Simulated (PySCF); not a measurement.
PySCF input (M06-2X/def2-TZVPD):

```python
from pyscf import gto, scf, dft

mol = gto.M(
    atom='''
    Cl   -0.00000000   -0.00000000   -1.71953890
    Br    0.00000000    0.00000000    0.83520461
    ''',
    basis='def2-tzvpd',
    charge=0,
    spin=2,
    symmetry='C2v',
    verbose=4,
)

mf = dft.UKS(mol, xc='m062x').density_fit(auxbasis='def2-universal-jkfit')
mf.grids.level = 4
mf.conv_tol = 1e-9
mf.max_cycle = 100
mf.max_memory = 1500
mf.kernel()
if not mf.converged:
    mf = mf.newton()
    mf.kernel(mf.make_rdm1())
mf.analyze()
```

Output:

```
PySCF version 2.14.0

[INPUT] verbose = 4
[INPUT] num. atoms = 2
[INPUT] num. electrons = 52
[INPUT] charge = 0
[INPUT] spin (= nelec alpha-beta = 2S) = 2
[INPUT] symmetry C2v subgroup None
[INPUT] Mole.unit = angstrom
[INPUT] Symbol           X                Y                Z      unit          X                Y                Z       unit  Magmom
[INPUT]  1 Cl     0.000000000000   0.000000000000  -1.719538900000 AA    0.000000000000   0.000000000000  -3.249457581536 Bohr   0.0
[INPUT]  2 Br     0.000000000000   0.000000000000   0.835204610000 AA    0.000000000000   0.000000000000   1.578307970874 Bohr   0.0

nuclear repulsion = 123.245421415084
point group symmetry = Coov, use subgroup C2v
symmetry origin: [0.00000000e+00 0.00000000e+00 1.81704416e-09]
symmetry axis x: [1. 0. 0.]
symmetry axis y: [0. 1. 0.]
symmetry axis z: [0. 0. 1.]
num. orbitals of irrep A1 = 45
num. orbitals of irrep A2 = 10
num. orbitals of irrep B1 = 24
num. orbitals of irrep B2 = 24
number of shells = 35
number of NR pGTOs = 184
number of NR cGTOs = 103
basis = def2-tzvpd
ecp = {}

******** <class 'pyscf.df.df_jk.DFSymAdaptedUKS'> ********
method = DFSymAdaptedUKS
initial guess = minao
damping factor = 0
level_shift factor = 0
DIIS = <class 'pyscf.scf.diis.CDIIS'>
diis_start_cycle = 1
diis_space = 8
diis_damp = 0
SCF conv_tol = 1e-09
SCF conv_tol_grad = None
SCF max_cycles = 100
direct_scf = False
number electrons alpha = 27  beta = 25
XC library pyscf.dft.libxc version 7.1.2
    S. Lehtola, C. Steigemann, M. J. T. Oliveira, and M. A. L. Marques,  SoftwareX 7, 1–5 (2018)
XC functionals = m062x
    Y. Zhao and D. G. Truhlar,  Theor. Chem. Acc. 120, 215 (2008)
    Y. Zhao and D. G. Truhlar,  Theor. Chem. Acc. 120, 215 (2008)
radial grids:
    Treutler-Ahlrichs [JCP 102, 346 (1995); DOI:10.1063/1.469408] (M4) radial grids

becke partition: Becke, JCP 88, 2547 (1988); DOI:10.1063/1.454033
pruning grids: <function nwchem_prune>
grids dens level: 4
symmetrized grids: C2v
atomic radii adjust function: <function treutler_atomic_radii_adjust>
small_rho_cutoff = 0
Freeze 0 electrons in irreps []
    52 free electrons in irreps A1 A2 B1 B2
Set gradient conv threshold to 3.16228e-05
[...]
beta  HOMO (B1) = -0.360597690641407  LUMO (B2) = -0.198429129490915
  HOMO = -0.340669594925  LUMO = -0.198429129491  gap/eV = 3.87056
Extra cycle  E= -3034.29648688484  delta_E= -6.82e-12  |g|= 3.2e-06  |ddm|= 7.12e-06
converged SCF energy = -3034.29648688484  <S^2> = 2.0097051  2S+1 = 3.0064631
**** SCF Summaries ****
Total Energy =                       -3034.296486884836213
Nuclear Repulsion Energy =             123.245421415083669
One-electron Energy =                -4462.269627037426289
Two-electron Energy =                 1304.727718737506393
Two-electron Coulomb Energy =         1424.295618512165674
DFT Exchange-Correlation Energy =     -119.567899774659267
HOMO-LUMO gap [eV] =                     3.870560212586525
Wave-function symmetry = B2
alpha occupancy for each irrep:     A1   A2   B1   B2
                                    14    1    6    6
beta  occupancy for each irrep:     A1   A2   B1   B2
                                    13    1    6    5
**** MO energy ****
alpha MO #1 (A1 #1), energy= -485.457759147386 occ= 1
alpha MO #2 (A1 #2), energy= -102.655580235963 occ= 1
alpha MO #3 (A1 #3), energy= -63.4401311020011 occ= 1
alpha MO #4 (B2 #1), energy= -57.2622583307153 occ= 1
alpha MO #5 (A1 #4), energy= -57.2586001226034 occ= 1
alpha MO #6 (B1 #1), energy= -57.2556073174444 occ= 1
alpha MO #7 (A1 #5), energy= -9.81251125173555 occ= 1
alpha MO #8 (A1 #6), energy= -9.10639147844978 occ= 1
alpha MO #9 (A1 #7), energy= -7.54266768837559 occ= 1
alpha MO #10 (B2 #2), energy= -7.5325294346742 occ= 1
alpha MO #11 (B1 #2), energy= -7.52845884252135 occ= 1
alpha MO #12 (B2 #3), energy= -6.93507370262687 occ= 1
alpha MO #13 (A1 #8), energy= -6.92405697323142 occ= 1
alpha MO #14 (B1 #3), energy= -6.9157759320781 occ= 1
alpha MO #15 (A1 #9), energy= -2.96561815546827 occ= 1
alpha MO #16 (B2 #4), energy= -2.96397944035336 occ= 1
alpha MO #17 (A2 #1), energy= -2.95810532953014 occ= 1
alpha MO #18 (B1 #4), energy= -2.94983122185716 occ= 1
alpha MO #19 (A1 #10), energy= -2.94914827900543 occ= 1
alpha MO #20 (A1 #11), energy= -0.950817019122148 occ= 1
alpha MO #21 (A1 #12), energy= -0.893024091083916 occ= 1
alpha MO #22 (A1 #13), energy= -0.50039019126374 occ= 1
alpha MO #23 (B2 #5), energy= -0.466359264849705 occ= 1
alpha MO #24 (B1 #5), energy= -0.432368106531531 occ= 1
alpha MO #25 (B2 #6), energy= -0.39512175801916 occ= 1
alpha MO #26 (B1 #6), energy= -0.381453509518419 occ= 1
alpha MO #27 (A1 #14), energy= -0.340669594924822 occ= 1
alpha MO #28 (A1 #15), energy= 0.0214161813685259 occ= 0
alpha MO #29 (B2 #7), energy= 0.0325051802200864 occ= 0
alpha MO #30 (B1 #7), energy= 0.0358231068342469 occ= 0
alpha MO #31 (A1 #16), energy= 0.0497209339969922 occ= 0
alpha MO #32 (A1 #17), energy= 0.0622156431978041 occ= 0
alpha MO #33 (B2 #8), energy= 0.0728504496267011 occ= 0
alpha MO #34 (B1 #8), energy= 0.0747386660293916 occ= 0
alpha MO #35 (A1 #18), energy= 0.12836188401139 occ= 0
alpha MO #36 (A2 #2), energy= 0.128437381597921 occ= 0
alpha MO #37 (B2 #9), energy= 0.153375910083888 occ= 0
alpha MO #38 (B1 #9), energy= 0.160338383742175 occ= 0
alpha MO #39 (A1 #19), energy= 0.191811804874121 occ= 0
alpha MO #40 (A1 #20), energy= 0.213710224002062 occ= 0
alpha MO #41 (A2 #3), energy= 0.238378382272291 occ= 0
alpha MO #42 (A1 #21), energy= 0.238420627268901 occ= 0
alpha MO #43 (A1 #22), energy= 0.275696875319237 occ= 0
alpha MO #44 (B2 #10), energy= 0.288292993480429 occ= 0
alpha MO #45 (B1 #10), energy= 0.292074954831666 occ= 0
alpha MO #46 (B2 #11), energy= 0.368095818438134 occ= 0
alpha MO #47 (B1 #11), energy= 0.375201432977764 occ= 0
alpha MO #48 (A1 #23), energy= 0.432337846066749 occ= 0
alpha MO #49 (A2 #4), energy= 0.436056567521162 occ= 0
alpha MO #50 (A1 #24), energy= 0.4422172816729 occ= 0
alpha MO #51 (B2 #12), energy= 0.444161532484506 occ= 0
alpha MO #52 (B1 #12), energy= 0.457086271223167 occ= 0
alpha MO #53 (A1 #25), energy= 0.473943750964416 occ= 0
alpha MO #54 (B2 #13), energy= 0.537772055814795 occ= 0
alpha MO #55 (B1 #13), energy= 0.543881323081688 occ= 0
alpha MO #56 (A1 #26), energy= 0.649677818043476 occ= 0
alpha MO #57 (A2 #5), energy= 0.650952651403898 occ= 0
alpha MO #58 (A1 #27), energy= 0.65523556277482 occ= 0
alpha MO #59 (B2 #14), energy= 0.675843796612629 occ= 0
alpha MO #60 (B1 #14), energy= 0.681302446562352 occ= 0
alpha MO #61 (A1 #28), energy= 0.688990693348114 occ= 0
alpha MO #62 (A1 #29), energy= 0.841324649993137 occ= 0
alpha MO #63 (A1 #30), energy= 1.05062766778198 occ= 0
alpha MO #64 (A1 #31), energy= 1.43246785059087 occ= 0
alpha MO #65 (A2 #6), energy= 1.46405889788853 occ= 0
alpha MO #66 (A1 #32), energy= 1.46552454359538 occ= 0
alpha MO #67 (B2 #15), energy= 1.4663404861655 occ= 0
alpha MO #68 (B1 #15), energy= 1.47894645277027 occ= 0
alpha MO #69 (B2 #16), energy= 1.48002490852101 occ= 0
alpha MO #70 (A2 #7), energy= 1.48938637509413 occ= 0
alpha MO #71 (B2 #17), energy= 1.48989133462613 occ= 0
alpha MO #72 (A1 #33), energy= 1.49159832052142 occ= 0
alpha MO #73 (B1 #16), energy= 1.49813366774461 occ= 0
alpha MO #74 (B1 #17), energy= 1.51043203964213 occ= 0
alpha MO #75 (B2 #18), energy= 1.62327695768477 occ= 0
alpha MO #76 (B1 #18), energy= 1.65684076901665 occ= 0
alpha MO #77 (A1 #34), energy= 1.66884067318857 occ= 0
alpha MO #78 (A1 #35), energy= 1.69639893605929 occ= 0
alpha MO #79 (A2 #8), energy= 1.95506755161222 occ= 0
alpha MO #80 (A1 #36), energy= 1.95514419649155 occ= 0
alpha MO #81 (B2 #19), energy= 2.00137421828188 occ= 0
alpha MO #82 (B1 #19), energy= 2.00823399851169 occ= 0
alpha MO #83 (A1 #37), energy= 2.03012430514245 occ= 0
alpha MO #84 (A1 #38), energy= 2.1122086294317 occ= 0
alpha MO #85 (A2 #9), energy= 2.11227784802633 occ= 0
alpha MO #86 (B2 #20), energy= 2.12366270073483 occ= 0
alpha MO #87 (B1 #20), energy= 2.12367022139557 occ= 0
alpha MO #88 (B2 #21), energy= 2.18485509641883 occ= 0
alpha MO #89 (B1 #21), energy= 2.19343524924167 occ= 0
alpha MO #90 (B2 #22), energy= 2.30217879175086 occ= 0
alpha MO #91 (B1 #22), energy= 2.31032693976027 occ= 0
alpha MO #92 (A1 #39), energy= 2.42638634209215 occ= 0
alpha MO #93 (A1 #40), energy= 2.63580523608143 occ= 0
alpha MO #94 (A1 #41), energy= 4.07250167559537 occ= 0
alpha MO #95 (A2 #10), energy= 4.07565814719195 occ= 0
alpha MO #96 (B2 #23), energy= 4.09582950473744 occ= 0
alpha MO #97 (B1 #23), energy= 4.12858348278289 occ= 0
alpha MO #98 (A1 #42), energy= 4.1688258017961 occ= 0
alpha MO #99 (A1 #43), energy= 7.44253715217297 occ= 0
alpha MO #100 (B2 #24), energy= 10.8255302369752 occ= 0
alpha MO #101 (B1 #24), energy= 10.8334554415335 occ= 0
alpha MO #102 (A1 #44), energy= 10.9637481621985 occ= 0
```
